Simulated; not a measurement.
Reactions of `[AlH2][SiH2][SiH2]Cl`.

Computed with an electronic-structure code on PBE0-D4/def2-TZVP structures; ΔE is electronic, products minus reactants. CCSD(T)/CBS adds triple-zeta CCSD(T) − MP2 to the extrapolated MP2 energy (def2 sets, frozen cores). This one scheme is used for every species. Functionals use def2-TZVPP. One conformer a species, not always the lowest. Close contacts that the SMILES don't draw, and that count in the energies: Cl···Al 2.53 Å in `[AlH2][SiH2][SiH2]Cl`; Al···F 1.96 Å in `[F][AlH][SiH2][SiH2][AlH2]`.

```json
{"reaction": "`[AlH2][SiH2][SiH2]Cl` + PH₃ → `[AlH2][SiH2]P` + `[SiH3]Cl`", "ωB97X-V (kcal/mol)": "3.2", "CCSD(T)/CBS(def2) (kcal/mol)": "2.8"}
{"reaction": "`[AlH2][SiH2][SiH2]Cl` + `[F][AlH][CH2]CCl` → `[F][AlH][SiH2][SiH2][AlH2]` + `ClCCCl`", "ωB97X-V (kcal/mol)": "23.6", "CCSD(T)/CBS(def2) (kcal/mol)": "23.9"}
{"reaction": "`[AlH2][SiH2][SiH2]Cl` + `C[SiH2]B[SiH3]` → `C[SiH2][B]([AlH2])[SiH3]` + `[SiH3][SiH2]Cl`", "ωB97X-V (kcal/mol)": "8.8", "CCSD(T)/CBS(def2) (kcal/mol)": "8.4"}
{"reaction": "`[AlH2][SiH2][SiH2]Cl` + `C=CCN` → `C=CCN[SiH2]Cl` + `[AlH2][SiH3]`", "ωB97X-V (kcal/mol)": "-10.4", "CCSD(T)/CBS(def2) (kcal/mol)": "-10.0"}
{"reaction": "`[AlH2][SiH2][SiH2]Cl` + ethylene → `C=C[SiH2][SiH2]Cl` + `[AlH3]`", "ωB97X-V (kcal/mol)": "9.0", "CCSD(T)/CBS(def2) (kcal/mol)": "9.6"}
{"reaction": "`[AlH2][SiH2][SiH2]Cl` + `N[SiH3]` → `[SiH3]N[SiH2][SiH2]Cl` + `[AlH3]`", "ωB97X-V (kcal/mol)": "-3.1", "CCSD(T)/CBS(def2) (kcal/mol)": "-2.8"}
{"reaction": "`[AlH2][SiH2][SiH2]Cl` + `NC1(F)C=C1` → `[NH2][AlH][SiH2][SiH2]Cl` + `FC1C=C1`", "ωB97X-V (kcal/mol)": "-29.1", "CCSD(T)/CBS(def2) (kcal/mol)": "-31.3"}
{"reaction": "`[AlH2][SiH2][SiH2]Cl` + `[SiH3]N[SiH2]Cl` → `[SiH3]N([SiH2]Cl)[SiH2]Cl` + `[AlH2][SiH3]`", "ωB97X-V (kcal/mol)": "-6.6", "CCSD(T)/CBS(def2) (kcal/mol)": "-7.2"}
{"reaction": "`[AlH2][SiH2][SiH2]Cl` + CH₄ → `C[SiH2][SiH2][AlH2]` + HCl", "ωB97X-V (kcal/mol)": "29.7", "CCSD(T)/CBS(def2) (kcal/mol)": "29.6"}
{"reaction": "`[AlH2][SiH2][SiH2]Cl` + H₂O → `O[SiH2][AlH2]` + `[SiH3]Cl`", "ωB97X-V (kcal/mol)": "-9.8", "CCSD(T)/CBS(def2) (kcal/mol)": "-8.4"}
```

Largest T1 diagnostic: 0.014, for `[F][AlH][SiH2][SiH2][AlH2]`.

Wall-clock times of runs on species here (2 to 15 atoms): PBE0-D4/def2-TZVPP single point (28 runs), 0.2 to 17 s each on 2 to 4 threads, plus one NVIDIA H100 GPU for 2 of the runs; wB97X-V/def2-TZVPP single point (28 runs), 0.5 to 18 s each on 2 to 4 threads, plus one NVIDIA H100 GPU for 2 of the runs; CCSD(T)/def2-TZVPP single point (28 runs), 0.25 s to 19 min each on 2 to 4 threads, plus one NVIDIA H100 GPU for 3 of the runs; PBE0-D4/def2-TZVP vibrational analysis (21 runs), 0.8 s to 4 min each on 2 to 4 threads. They ran on various AMD EPYC, Arm Neoverse and Intel Xeon processors (where recorded). Some hosts and some GPUs were shared with other jobs. The program was a development build.
